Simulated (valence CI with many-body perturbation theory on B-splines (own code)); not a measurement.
**E1 transitions of Mc CIX**

Calculated by configuration interaction combined with many-body perturbation theory (CI+MBPT): five valence electrons over a frozen Dirac-Fock core [He], radial functions for each j: 9 s, 9 p, 8 d, 6 f, 3 g, 1 h, with the one-electron correlation potential Σ1 (screened to all orders), the two-electron term Σ2, the three-electron term Σ3, Breit, model QED; selected single and double excitations, second order for the rest (own B-spline code, finite nucleus).

No measured spectrum was set against this ion. As an estimate, large intervals hold to a few tenths of a per cent, small ones and those within an open d or f shell to about a per cent. Among the levels kept, up to 1800 cm⁻¹ of a level comes from second order outside the variational space, and about a tenth of that is noise between levels of different J, which matters for small intervals. The start configuration was taken from a lighter ion of the sequence.

Lines 101 to 150 of 232 in falling wavelength, among levels below 291630 × 10³ cm⁻¹, chosen from the strongest by gf and those to the six lowest levels. Wavelengths and rates use the calculated energies. Electric multipoles are in the length gauge, E1 and E2 with the static RPA response of the core. Weak lines are less certain than strong ones. Lines between different terms over intervals too small for the method are left out, as are lines whose strength nearly cancels. The highest levels of a list are the least certain.

Levels are named by their leading jj configuration (3d3/2^4 stands for four electrons in 3d with j = 3/2), which in mixed levels can hold well under half, so a name can repeat and another be missing. Letters in brackets count levels of one name in rising energy.

```
λ vac (nm)                               Upper                       Lower   A (s⁻¹)  S (a.u.)
    0.2011          (2s^2 2p1/2^2 3p1/2) J=1/2  (2s 2p1/2^2 2p3/2^2) J=1/2  1.01e+10  8.09e-08
    0.1864             (2s^2 2p1/2^2 3s) J=1/2  (2s^2 2p1/2 2p3/2^2) J=1/2  1.52e+09  9.72e-09
    0.1835          (2s^2 2p1/2^2 4p1/2) J=1/2  (2s^2 2p1/2^2 3d3/2) J=3/2  2.57e+14  1.57e-03
    0.1828             (2s^2 2p1/2^2 3s) J=1/2  (2s^2 2p1/2 2p3/2^2) J=3/2  1.82e+09  1.09e-08
    0.1813             (2s^2 2p1/2^2 4s) J=1/2  (2s^2 2p1/2^2 3p3/2) J=3/2  6.57e+14  3.86e-03
    0.1633          (2s^2 2p1/2^2 4p3/2) J=3/2  (2s^2 2p1/2^2 3d5/2) J=5/2  8.85e+13  7.61e-04
    0.1552          (2s^2 2p1/2^2 4f5/2) J=5/2  (2s^2 2p1/2^2 3d5/2) J=5/2  1.25e+14  1.39e-03
    0.1525          (2s^2 2p1/2^2 4f7/2) J=7/2  (2s^2 2p1/2^2 3d5/2) J=5/2  1.93e+15  2.70e-02
    0.1489          (2s^2 2p1/2^2 4p3/2) J=3/2  (2s^2 2p1/2^2 3d3/2) J=3/2  6.50e+12  4.23e-05
    0.1453          (2s^2 2p1/2^2 4d3/2) J=3/2  (2s^2 2p1/2^2 3p3/2) J=3/2  1.83e+14  1.11e-03
    0.1421          (2s^2 2p1/2^2 4f5/2) J=5/2  (2s^2 2p1/2^2 3d3/2) J=3/2  1.96e+15  1.67e-02
    0.1401          (2s^2 2p1/2^2 4d5/2) J=5/2  (2s^2 2p1/2^2 3p3/2) J=3/2  9.57e+14  7.79e-03
    0.1372         (2s^2 2p1/2 2p3/2 3s) J=5/2  (2s^2 2p1/2^2 3p3/2) J=3/2  3.28e+11  2.51e-06
    0.1370      (2s^2 2p1/2 2p3/2 3p1/2) J=5/2  (2s^2 2p1/2^2 3d3/2) J=3/2  7.12e+11  5.42e-06
    0.1240          (2s^2 2p1/2^2 3p3/2) J=3/2  (2s 2p1/2^2 2p3/2^2) J=1/2  2.88e+10  1.09e-07
    0.1214          (2s^2 2p1/2^2 3p3/2) J=3/2  (2s 2p1/2^2 2p3/2^2) J=5/2  6.75e+10  2.38e-07
    0.1162             (2s^2 2p1/2^2 4s) J=1/2  (2s^2 2p1/2^2 3p1/2) J=1/2  1.55e+14  2.40e-04
    0.1147          (2s^2 2p1/2^2 3d3/2) J=3/2  (2s^2 2p1/2 2p3/2^2) J=1/2  1.18e+09  3.53e-09
    0.1136          (2s^2 2p1/2^2 4p1/2) J=1/2     (2s^2 2p1/2^2 3s) J=1/2  7.69e+14  1.11e-03
    0.1134          (2s^2 2p1/2^2 3d3/2) J=3/2  (2s^2 2p1/2 2p3/2^2) J=5/2  2.33e+09  6.71e-09
    0.1133          (2s^2 2p1/2^2 3d3/2) J=3/2  (2s^2 2p1/2 2p3/2^2) J=3/2  9.19e+09  2.64e-08
    0.1082          (2s^2 2p1/2^2 5p1/2) J=1/2  (2s^2 2p1/2^2 3d3/2) J=3/2  9.69e+13  1.21e-04
    0.1071             (2s^2 2p1/2^2 5s) J=1/2  (2s^2 2p1/2^2 3p3/2) J=3/2  2.68e+14  3.25e-04
    0.1062          (2s^2 2p1/2^2 3d5/2) J=5/2  (2s^2 2p1/2 2p3/2^2) J=5/2  1.34e+09  4.76e-09
    0.1061          (2s^2 2p1/2^2 3d5/2) J=5/2  (2s^2 2p1/2 2p3/2^2) J=3/2  9.61e+08  3.40e-09
    0.1003          (2s^2 2p1/2^2 4d3/2) J=3/2  (2s^2 2p1/2^2 3p1/2) J=1/2  4.97e+14  9.89e-04
   0.09995                (2s^2 2p3/2^3) J=3/2  (2s 2p1/2^2 2p3/2^2) J=3/2  1.73e+13  3.40e-05
   0.09991                (2s^2 2p3/2^3) J=3/2  (2s 2p1/2^2 2p3/2^2) J=1/2  4.24e+12  8.34e-06
   0.09928          (2s^2 2p1/2^2 4p3/2) J=3/2     (2s^2 2p1/2^2 3s) J=1/2  7.96e+13  1.54e-04
   0.09823                (2s^2 2p3/2^3) J=3/2  (2s 2p1/2^2 2p3/2^2) J=5/2  4.56e+12  8.53e-06
   0.09628         (2s^2 2p1/2 2p3/2 3s) J=1/2  (2s^2 2p1/2^2 3p1/2) J=1/2  6.50e+11  5.72e-07
   0.09623     (2s^2 2p1/2 2p3/2 3s) J=3/2 [b]  (2s^2 2p1/2^2 3p1/2) J=1/2  1.82e+12  3.21e-06
   0.09389      (2s^2 2p1/2 2p3/2 3p1/2) J=1/2     (2s^2 2p1/2^2 3s) J=1/2  5.93e+11  4.85e-07
   0.09388  (2s^2 2p1/2 2p3/2 3p1/2) J=3/2 [a]     (2s^2 2p1/2^2 3s) J=1/2  4.41e+11  7.20e-07
   0.09293  (2s^2 2p1/2 2p3/2 3p1/2) J=3/2 [b]     (2s^2 2p1/2^2 3s) J=1/2  6.75e+12  1.07e-05
   0.09160        (2s 2p1/2 2p3/2^3) J=3/2 [a]  (2s^2 2p1/2 2p3/2^2) J=1/2  6.33e+12  9.60e-06
   0.09141          (2s 2p1/2^2 2p3/2^2) J=5/2  (2s^2 2p1/2^2 2p3/2) J=3/2  4.18e+14  9.46e-04
   0.09133  (2s 2p1/2^2 2p3/2 3p1/2) J=3/2 [a]  (2s^2 2p1/2^2 3p1/2) J=1/2  1.24e+12  1.86e-06
   0.09100     (2s 2p1/2^2 2p3/2 3s) J=3/2 [a]     (2s^2 2p1/2^2 3s) J=1/2  1.45e+14  2.16e-04
   0.09079        (2s 2p1/2 2p3/2^3) J=3/2 [a]  (2s^2 2p1/2 2p3/2^2) J=5/2  5.78e+13  8.54e-05
   0.09073        (2s 2p1/2 2p3/2^3) J=3/2 [a]  (2s^2 2p1/2 2p3/2^2) J=3/2  1.25e+15  1.84e-03
   0.09058            (2s 2p1/2 2p3/2^3) J=5/2  (2s^2 2p1/2 2p3/2^2) J=5/2  1.22e+15  2.68e-03
   0.09052            (2s 2p1/2 2p3/2^3) J=5/2  (2s^2 2p1/2 2p3/2^2) J=3/2  8.45e+13  1.86e-04
   0.09039             (2p1/2^2 2p3/2^3) J=3/2  (2s 2p1/2^2 2p3/2^2) J=3/2  2.59e+15  3.77e-03
   0.09036             (2p1/2^2 2p3/2^3) J=3/2  (2s 2p1/2^2 2p3/2^2) J=1/2  6.32e+14  9.21e-04
   0.09032        (2s 2p1/2 2p3/2^3) J=3/2 [b]  (2s^2 2p1/2 2p3/2^2) J=1/2  8.45e+14  1.23e-03
   0.09028            (2s 2p1/2 2p3/2^3) J=1/2  (2s^2 2p1/2 2p3/2^2) J=1/2  8.69e+14  6.31e-04
   0.09021      (2s 2p1/2^2 2p3/2 3p1/2) J=1/2  (2s^2 2p1/2^2 3p1/2) J=1/2  1.76e+15  1.28e-03
   0.09020  (2s 2p1/2^2 2p3/2 3p1/2) J=3/2 [b]  (2s^2 2p1/2^2 3p1/2) J=1/2  1.74e+15  2.53e-03
   0.09017         (2s 2p1/2^2 2p3/2 3s) J=1/2     (2s^2 2p1/2^2 3s) J=1/2  1.75e+15  1.26e-03
```

Time and hardware: the calculation behind this took 2.7 min of wall time on one thread of Arm Neoverse V1. The host was shared with other jobs.
